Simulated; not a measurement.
The numbers below are computed, except where a source is named.
Fr XXIII, 65 electrons, occupied as [Kr] 4d10 4f14 5s2 5p3 (the NIST ground configuration).

Level of theory: non-relativistic Kohn-Sham, LDA (Slater exchange, Perdew-Wang correlation), spin-unpolarised, spherical densities, point nucleus; relativity is left out, which matters for an element this heavy (a radial shooting solver on a logarithmic mesh with Libxc functionals).

Energy parts (eV):
| part | energy |
|---|---|
| total | -606439.18 |
| kinetic | 606282.81 |
| electron-nucleus | -1406464.12 |
| Hartree | 203771.81 |
| exchange-correlation | -10029.69 |

Orbitals (lengths in bohr, moments of r in powers of bohr):
| orbital | occ. | eigenvalue (eV) | <r^2> |
|---|---|---|---|
| 1s | 2 | -89872.61 | 0.0004043 |
| 2s | 2 | -15810.11 | 0.006234 |
| 2p | 6 | -15286.04 | 0.004583 |
| 3s | 2 | -4266.337 | 0.03789 |
| 3p | 6 | -4012.650 | 0.03465 |
| 3d | 10 | -3538.062 | 0.02635 |
| 4s | 2 | -1392.406 | 0.1725 |
| 4p | 6 | -1277.703 | 0.1738 |
| 4d | 10 | -1064.469 | 0.1743 |
| 4f | 14 | -771.3359 | 0.1678 |
| 5s | 2 | -626.7966 | 0.6519 |
| 5p | 3 | -579.8654 | 0.6912 |

The highest occupied level is 5p at -579.87 eV. The electron density at the nucleus is 4.738e+05 e/bohr^3. Virial ratio -V/T = 2.00026. For comparison, the ionisation energy in NIST's Atomic Spectra Database is 620 eV (theoretical). In exact Kohn-Sham theory the highest level is minus the ionisation energy, but local and semilocal functionals leave it too shallow, through self-interaction and a potential that decays too fast; potentials with the right tail come closer. Summed over all electrons, <r^2> = 9.446 bohr^2, which gives a Langevin (diamagnetic) susceptibility term of -7.48 x 10^-6 cm^3/mol. The density falls to 0.001 e/bohr^3 at r = 1.69 bohr.

Beside tabulated values, note that spin-unpolarised runs miss the spin-polarisation part of the exchange energy of open shells.

Time and hardware: the run behind this took 0.15 s on one thread (processor not recorded).
